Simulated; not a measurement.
Consider the substitution at a C–C bond: `CCC[S][AlH2]` + `OC(F)(F)F` → `CCOC(F)(F)F` + `C[S][AlH2]`.

Calculated with an electronic-structure code (gas phase, PBE0-D4/def2-TZVP geometries, no zero-point term in ΔE). CCSD(T)/CBS is the MP2 limit (def2-TZVPP, def2-QZVPP) plus CCSD(T) − MP2 in def2-TZVPP, frozen cores. DFT in def2-TZVPP. B3LYP here is the variant with VWN-RPA as its local correlation; programs differ in this. Each species was taken in one conformer, which may not be the lowest.

```csv
level,ΔE (kcal/mol),difference from CCSD(T)/CBS
PBE-D4,8.1,-0.5
r2SCAN-D4,7.3,-1.3
PBE0-D4,8.5,-0.1
B3LYP-D4,6.9,-1.7
ωB97X-V,6.8,-1.8
ωB97M-V,7.5,-1.1
B2PLYP,7.0,-1.6
PBE,7.3,-1.3
r2SCAN,7.1,-1.5
PBE0,7.9,-0.7
B3LYP,5.7,-2.9
HF/def2-TZVPP,5.1,-3.5
MP2/def2-TZVPP,10.1,1.5
SCS-MP2/def2-TZVPP,8.6,0.0
CCSD/def2-TZVPP,8.0,-0.6
CCSD(T)/def2-TZVPP,8.3,-0.3
HF/def2-QZVPP,5.0,-3.6
MP2/def2-QZVPP,10.2,1.6
SCS-MP2/def2-QZVPP,8.8,0.2
HF/CBS(def2),5.0,-3.6
MP2/CBS(def2),10.3,1.7
CCSD/CBS(def2),8.3,-0.3
CCSD(T)/CBS,8.6,0
```

Largest T1 diagnostic among the species: 0.011.

In def2-TZVPP, CCSD(T) changes the Hartree–Fock value by +3.3 kcal/mol (the triples alone add +0.3 kcal/mol) and MP2 changes it by +5.0 kcal/mol. The D4 term adds +1.2 kcal/mol with B3LYP and +0.7 kcal/mol with PBE0; it sums over pairs of atoms, weighted by their polarisabilities, and B3LYP, whose exchange is more repulsive, gets the larger term.

CCSD(T)/CBS has its own doubt, a few kJ/mol and more with outer-core shells, so smaller differences from it don't rank the levels.

Wall times of runs on species here (6 to 14 atoms): PBE-D4/def2-TZVPP single point (4 runs), 1.4 to 4.8 s each on 2 to 4 threads, plus one NVIDIA H100 GPU for one of the runs; PBE0-D4/def2-TZVP vibrational analysis (3 runs), 60 s to 1.7 min each on 2 threads, plus one NVIDIA H100 GPU for one of the runs. They ran on AMD EPYC 7R13 or Arm Neoverse V1 (where recorded). Some hosts and some GPUs were shared, and the program was a development build.
